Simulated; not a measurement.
Reactions of CH$_{5}$Sb, SMILES `[CH3][SbH2]`.

Gas-phase electronic energies from the program, PBE0-D4/def2-TZVP geometries. CCSD(T)/CBS is the MP2 limit (def2-TZVPP, def2-QZVPP) plus CCSD(T) − MP2 in def2-TZVPP, frozen cores. This one scheme is used for every species. Double bonds are as drawn, so ΔE can hold a change between cis and trans. Functionals use def2-TZVPP. Elements past krypton have def2 core potentials. For Ga, Ge, Sb, Te outer-core shells are correlated without core-valence functions, which leaves a few kJ/mol of doubt a bond. Scalar relativity is left out up to krypton. Each species was taken in one conformer, which may not be the lowest.

```csv
reaction,PBE0-D4 (kJ/mol),CCSD(T)/CBS(def2) (kJ/mol)
`[CH3][SbH2]` + `C/C(O)=N\[SiH3]` → `C/C(O)=[N]\[SbH2]` + `C[SiH3]`,41,41
`[CH3][SbH2]` + `CBCC` → `CB[CH2][SbH2]` + `CC`,-41,-42
`[CH3][SbH2]` + `C[S][AlH][GeH3]` → `C[S][SbH2]` + `[CH3][AlH][GeH3]`,50,53
`[CH3][SbH2]` + H₂Te → `[SbH2][TeH]` + CH₄,-116,-112
`[CH3][SbH2]` + `[SiH3][SiH2]CCl` → `ClC[SiH2][SbH2]` + `C[SiH3]`,-59,-60
`[CH3][SbH2]` + `[SiH3]CS` → `[SiH3][CH](S)[SbH2]` + CH₄,-10,-14
`[CH3][SbH2]` + `CCCC(=O)N(C)C` → `CC[CH2][SbH2]` + `CC(=O)N(C)C`,4,3
`[CH3][SbH2]` + `N[SiH3]` → `[SiH3][NH][SbH2]` + CH₄,-18,-21
`[CH3][SbH2]` + H₂S → `[SH][SbH2]` + CH₄,-79,-74
`[CH3][SbH2]` + `[OH][GaH2]` → `[GaH2][O][SbH2]` + CH₄,-29,-33
```

Largest T1 diagnostic: 0.016, for `[GaH2][O][SbH2]`.

Wall-clock times of runs on species here: PBE0-D4/def2-TZVP vibrational analysis (19 runs), 1.5 s to 7.9 min each. They ran on 2 to 4 threads of various AMD EPYC, Arm Neoverse and Intel Xeon processors (where recorded), plus one NVIDIA H100 GPU for one of the runs. Some shared hosts and GPUs; development build.
